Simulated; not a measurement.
Reactions of C2H7Cl2NSi2 (`C=C[SiH2]N[SiH](Cl)Cl`).

Computed with an electronic-structure code on PBE0-D4/def2-TZVP structures; ΔE is electronic, products minus reactants. CCSD(T)/CBS is the MP2 limit (def2-TZVPP, def2-QZVPP) plus CCSD(T) − MP2 in def2-TZVPP, frozen cores. For Br, Ge outer-core shells are correlated without core-valence functions, which leaves a few kJ/mol of doubt a bond. Scalar relativity is left out up to krypton. Each species was taken in one conformer, which may not be the lowest.

Q: Order these by ΔE at CCSD(T)/CBS, lowest first. (Estimate.)
A. `C=C[SiH2]N[SiH](Cl)Cl` + `OC(F)(F)F` → `FC(F)(F)O[SiH](Cl)Cl` + `C=C[SiH2]N`
B. `C=C[SiH2]N[SiH](Cl)Cl` + `CCC` → `C=CC(C)C` + `[SiH3]N[SiH](Cl)Cl`
C. `C=C[SiH2]N[SiH](Cl)Cl` + `C[SiH](F)[GeH3]` → `C=C[SiH2][GeH3]` + `C[SiH](F)N[SiH](Cl)Cl`
D. `C=C[SiH2]N[SiH](Cl)Cl` + `O[SiH2]N[SiH3]` → `[SiH3]N[SiH](Cl)Cl` + `C=C[SiH2]N[SiH2]O`
E. `C=C[SiH2]N[SiH](Cl)Cl` + HBr → `C=C[SiH2]Br` + `N[SiH](Cl)Cl`

A: E (-36.2 kJ/mol), C (-27.0 kJ/mol), A (-9.2 kJ/mol), D (+3.1 kJ/mol), B (+33.2 kJ/mol).

Largest T1 diagnostic: 0.012, for `C=C[SiH2][GeH3]`.

Wall-clock times of runs on species here: PBE0-D4/def2-TZVP vibrational analysis (8 runs), 3.5 s to 5.3 min each. They ran on 2 to 4 threads of various AMD EPYC, Arm Neoverse and Intel Xeon processors (where recorded). Some shared hosts; development build.
